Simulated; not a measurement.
The numbers below are computed, except where a source is named.
Problem. Orbital eigenvalues (eV) of the americium ion Am+, [Rn] 5f7 7s1, of relativity; Dirac values are averaged over j with weights 2j + 1. Spin-unpolarised spherical Kohn-Sham, PBE, point nucleus unless stated (finite: rms radius 5.9048 fm), a radial shooting solver on a logarithmic mesh with Libxc functionals. A level marked "c x" has the speed of light scaled by that factor and shares open shells by 2j + 1; other Dirac levels either fill j = l - 1/2 first or share by 2j + 1.

shell       non-rel.
4p           -1089.6
4d           -836.69
4f           -485.00
5s           -268.96
5p           -215.49
5d           -121.56
6s           -41.461
6p           -27.028
5f           -14.934
6d (empty)   -7.8258
7s           -7.5982
7p (empty)   -5.1560

Give the values at the level "Dirac, low j first".

Solution. 
shell       Dirac, low j first  change of magnitude (%)
4p                     -1216.8                   +11.67
4d                     -825.42                    -1.35
4f                     -443.78                    -8.50
5s                     -356.98                   +32.73
5p                     -243.77                   +13.12
5d                     -116.30                    -4.33
6s                     -56.612                   +36.54
6p                     -30.039                   +11.14
5f                     -8.3555                   -44.05
6d (empty)             -6.7007                   -14.38
7s                     -9.0129                   +18.62
7p (empty)             -5.1684                    +0.24

Run times: of two timed runs behind this, the shorter took 0.17 s of wall time and the longer 0.28 s, on one thread (processor not recorded).
